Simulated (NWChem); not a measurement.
```csv
,SMILES,formula,geometry optimised at
A,[SH][Ba][Cl],BaHSCl,PBE0/def2-SVP
B,[TeH][SeH],H2TeSe,PBE0/def2-SVP
C,[I][Zn][Cl],ZnICl,PBE0/def2-SVP
D,[O+]#[C-]->[AgH],CHAgO,PBE0/def2-SVP
```

Problem. Rank by vertical ionisation energy (ΔSCF), lowest first, as NWChem gives it at B3LYP/def2-SVPD; def2 core potentials past Kr. Flexible species stand in one conformer each, which need not be the lowest.

Solution. A (8.41 eV), B (8.86 eV), D (9.17 eV), C (10.27 eV)
